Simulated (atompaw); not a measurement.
**PBE PAW (atompaw) dataset for Th (Z = 90), scalar-relativistic all-electron reference.**

Th (Z = 90), PAW, made with atompaw 4.2.0.5 (PBE, scalar-relativistic). Core [Xe] 4f14 5d10 6s2, reference 5f1 6p6 6d1 7s2 7p0. Waves: 7s (bound): rc 3.00 bohr; 7s channel at 1.6 Ry: rc 3.00 bohr; 6p (bound): rc 2.35 bohr; 7p (bound, empty): rc 3.00 bohr; 6d (bound): rc 3.00 bohr; 6d channel at 1.45 Ry: rc 3.00 bohr; 5f (bound): rc 2.05 bohr; 5f channel at 5.2 Ry: rc 3.00 bohr. Local part: bessel scheme, radius 2.75 bohr. Core correction: smooth core density matched at 1.85 bohr. Augmentation charge: sinc compensation charge, radius 2.10 bohr; PAW radius 3.00 bohr; waves and projectors: custom polynom vanderbiltortho.

- Cutoffs needed: 25 Ry and 45 Ry (the cutoffs (Ry, on a coarse ladder) from which the occupation-weighted sum of valence levels, in a spherical-Bessel basis at the reference potential, stays within 10 and 1 mRy of its value at 400 Ry)
- Ghost test: ghost state, extra bound levels that the all-electron valence spectrum of the same l lacks: s at -73.4 eV; a true bound ghost makes a file unfit for plane-wave use (spherical-Bessel basis up to 400 Ry, 20 bohr box)
- Lowest eigenvalue of the overlap operator: 0.27 (s channel)
- Overlap eigenvalues printed by atompaw (projector basis): 0.169, 0.271, 0.577, 0.744, 18.9, 31.6, 371, 944
- Share of each valence orbital outside the PAW sphere: 7s 81 %, 6p 6 %, 7p 96 %, 6d 53 %, 5f 10 %

The atompaw run behind this took 17 s of wall time on one thread (processor not recorded).
